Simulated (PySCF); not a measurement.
C2H4FNOSi. Atoms are numbered in the order given.

```xyz
10

O      2.8829    -1.1996    -0.4389
C      1.9491    -0.5575    -0.1437
N      0.9975     0.1004     0.1720
Si    -0.4176     1.0312     0.4810
C     -1.9454    -0.0841     0.3447
F     -2.0718    -0.5481    -0.9588
H     -0.3451     1.5842     1.8615
H     -0.5038     2.1268    -0.5185
H     -1.8677    -0.9474     1.0308
H     -2.8586     0.4759     0.6219
```
Charge 0, spin multiplicity 1.

Geometry optimised at B3LYP-D3(BJ)/def2-SVP. The structure was generated by enumeration, and PubChem lists no compound with its InChIKey, so it may never have been made. One conformer was computed; it need not be the lowest.

Computed with B3LYP/def2-TZVP in PySCF.

ESP charges are fitted to the potential on shells at 1.4 to 2.0 van der Waals radii. Atomic charges (e):

```json
[
 {"atom": "O1", "ESP fit": "-0.37", "Löwdin": "…", "IAO": "-0.37", "Mulliken": "-0.22", "meta-Löwdin": "-0.36"},
 {"atom": "C2", "ESP fit": "0.57", "Löwdin": "…", "IAO": "0.55", "Mulliken": "0.27", "meta-Löwdin": "0.50"},
 {"atom": "N3", "ESP fit": "-0.39", "Löwdin": "…", "IAO": "-0.59", "Mulliken": "-0.24", "meta-Löwdin": "-0.51"},
 {"atom": "Si4", "ESP fit": "0.41", "Löwdin": "…", "IAO": "0.97", "Mulliken": "0.34", "meta-Löwdin": "0.80"},
 {"atom": "C5", "ESP fit": "-0.04", "Löwdin": "-0.44", "IAO": "-0.24", "Mulliken": "-0.04", "meta-Löwdin": "-0.15"},
 {"atom": "F6", "ESP fit": "-0.21", "Löwdin": "0.07", "IAO": "-0.33", "Mulliken": "-0.25", "meta-Löwdin": "-0.32"},
 {"atom": "H7", "ESP fit": "-0.09", "Löwdin": "-0.03", "IAO": "-0.14", "Mulliken": "-0.05", "meta-Löwdin": "-0.11"},
 {"atom": "H8", "ESP fit": "-0.06", "Löwdin": "-0.03", "IAO": "-0.13", "Mulliken": "-0.03", "meta-Löwdin": "-0.10"},
 {"atom": "H9", "ESP fit": "0.09", "Löwdin": "0.12", "IAO": "0.15", "Mulliken": "0.11", "meta-Löwdin": "0.12"},
 {"atom": "H10", "ESP fit": "0.09", "Löwdin": "0.12", "IAO": "0.15", "Mulliken": "0.10", "meta-Löwdin": "0.12"}
]
```

Q: Some entries are withheld; supply them. (The exact figures need the calculation; the answer reports its results.)

A: 
- O1, Löwdin: 0.18
- C2, Löwdin: -0.34
- N3, Löwdin: 0.06
- Si4, Löwdin: 0.28

Computed Mayer and Wiberg (Löwdin basis) orders of the bonds:
| bond | Mayer | Wiberg |
|---|---|---|
| O1–C2 | 2.09 | 2.83 |
| C2–N3 | 2.05 | 2.49 |
| N3–Si4 | 1.06 | 1.30 |
| Si4–C5 | 0.97 | 1.14 |
| C5–F6 | 0.95 | 1.65 |
| Si4–H7 | 0.93 | 0.92 |
| Si4–H8 | 0.95 | 0.92 |
| C5–H9 | 0.94 | 0.90 |
| C5–H10 | 0.94 | 0.89 |
